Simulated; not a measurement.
All-electron atom: Se+ in [Ar] 3d10 4s2 4p3.

Method: scalar-relativistic Kohn-Sham, PBEsol, spin-polarised, spherical densities, point nucleus; open shells are filled with parallel spins first; computed with a radial shooting solver on a logarithmic mesh with Libxc functionals.

Energy parts (eV):
part                       energy
total                  -66068.688
kinetic                 67413.378
electron-nucleus      -159000.373
Hartree                 27856.062
exchange-correlation    -2337.755

Orbitals (lengths in bohr, moments of r in powers of bohr; r(max) is where P^2 peaks; r(90%) holds 90 % of the orbital's charge):
[
 {"orbital": "1s up", "occ.": "1", "eigenvalue (eV)": "-12505.74", "r(max)": "0.02881", "<r^2>": "0.002619", "<r^4>": "0.00001766", "r(90%)": "0.0789"},
 {"orbital": "1s down", "occ.": "1", "eigenvalue (eV)": "-12505.56", "r(max)": "0.02881", "<r^2>": "0.002619", "<r^4>": "0.00001766", "r(90%)": "0.0789"},
 {"orbital": "2s up", "occ.": "1", "eigenvalue (eV)": "-1616.241", "r(max)": "0.1646", "<r^2>": "0.04533", "<r^4>": "0.003555", "r(90%)": "0.303"},
 {"orbital": "2s down", "occ.": "1", "eigenvalue (eV)": "-1616.149", "r(max)": "0.1646", "<r^2>": "0.04533", "<r^4>": "0.003554", "r(90%)": "0.303"},
 {"orbital": "2p up", "occ.": "3", "eigenvalue (eV)": "-1423.258", "r(max)": "0.1317", "<r^2>": "0.03589", "<r^4>": "0.002585", "r(90%)": "0.279"},
 {"orbital": "2p down", "occ.": "3", "eigenvalue (eV)": "-1423.100", "r(max)": "0.1318", "<r^2>": "0.03589", "<r^4>": "0.002585", "r(90%)": "0.279"},
 {"orbital": "3s up", "occ.": "1", "eigenvalue (eV)": "-223.4072", "r(max)": "0.5025", "<r^2>": "0.3803", "<r^4>": "0.2312", "r(90%)": "0.857"},
 {"orbital": "3s down", "occ.": "1", "eigenvalue (eV)": "-223.1932", "r(max)": "0.5026", "<r^2>": "0.3798", "<r^4>": "0.2303", "r(90%)": "0.856"},
 {"orbital": "3p up", "occ.": "3", "eigenvalue (eV)": "-163.0870", "r(max)": "0.5004", "<r^2>": "0.4088", "<r^4>": "0.2862", "r(90%)": "0.904"},
 {"orbital": "3p down", "occ.": "3", "eigenvalue (eV)": "-162.8395", "r(max)": "0.5005", "<r^2>": "0.4078", "<r^4>": "0.2837", "r(90%)": "0.902"},
 {"orbital": "3d up", "occ.": "5", "eigenvalue (eV)": "-63.4883", "r(max)": "0.4523", "<r^2>": "0.5005", "<r^4>": "0.5671", "r(90%)": "1.05"},
 {"orbital": "3d down", "occ.": "5", "eigenvalue (eV)": "-63.1276", "r(max)": "0.4522", "<r^2>": "0.4924", "<r^4>": "0.5404", "r(90%)": "1.04"},
 {"orbital": "4s up", "occ.": "1", "eigenvalue (eV)": "-27.8604", "r(max)": "1.500", "<r^2>": "3.469", "<r^4>": "18.97", "r(90%)": "2.58"},
 {"orbital": "4s down", "occ.": "1", "eigenvalue (eV)": "-25.0474", "r(max)": "1.481", "<r^2>": "3.465", "<r^4>": "19.33", "r(90%)": "2.59"},
 {"orbital": "4p up", "occ.": "3", "eigenvalue (eV)": "-16.3939", "r(max)": "1.751", "<r^2>": "5.068", "<r^4>": "42.68", "r(90%)": "3.16"},
 {"orbital": "4p down", "occ.": "0", "eigenvalue (eV)": "-13.5575", "r(max)": "1.741", "<r^2>": "5.341", "<r^4>": "49.34", "r(90%)": "3.28"}
]

The highest occupied level is 4p up at -16.394 eV. Spin moment in Bohr magnetons: 3. For comparison, the ionisation energy in NIST's Atomic Spectra Database is 21.20 eV (measured). In exact Kohn-Sham theory the highest level is minus the ionisation energy, but local and semilocal functionals leave it too shallow, through self-interaction and a potential that decays too fast; potentials with the right tail come closer. The density falls to 0.001 e/bohr^3 at r = 3.86 bohr.

Cost: the calculation behind this took 0.23 s on one thread (processor not recorded).
